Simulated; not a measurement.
`FC1(Cl)[SiH2]B1[SiH3]`, relaxed with RKS PBE-D4/def2-SVP in the Gaussian-basis code of the program from a rough embedded geometry. The force threshold is 0.03 eV/Å; the program also tests the step.

Total charge 0; spin multiplicity 1.

Start:

```xyz
11

F    -2.210   -1.151   -0.192
C    -1.340   -0.151   -0.648
Cl   -1.308    0.065   -2.392
Si   -1.360    1.338    0.208
B     0.079   -0.067    0.016
Si    1.854   -0.823    0.357
H    -0.820    2.567   -0.368
H    -1.720    1.300    1.660
H     1.701   -2.179    1.005
H     2.548   -0.974   -0.911
H     2.575    0.075    1.264
```

(1) By how much does the energy fall, and how many steps does the optimiser take? (An estimate is asked.)

(2) Which bonds change most? (Estimate.)

(3) Give the relaxed structure. (Best estimate.)

Results:

(1) The program gave: 124.32 kJ/mol, in 23 steps, 3 of them rejected.

(2) The program gave: Cl3–B5 from 2.783 to 2.034 Å; C2–Cl3 from 1.758 to 2.034 Å; C2–Si4 from 1.717 to 1.892 Å; F1–C2 from 1.401 to 1.322 Å.

(3) Computed: 
```xyz
11

F    -2.291   -1.228    0.203
C    -1.475   -0.237   -0.114
Cl   -0.809   -0.317   -2.034
Si   -1.104    1.600    0.142
B     0.059   -0.033   -0.217
Si    1.797   -0.918    0.214
H    -1.623    2.625   -0.825
H    -1.364    1.942    1.582
H     1.782   -2.400   -0.064
H     2.933   -0.311   -0.568
H     2.094   -0.723    1.680
```
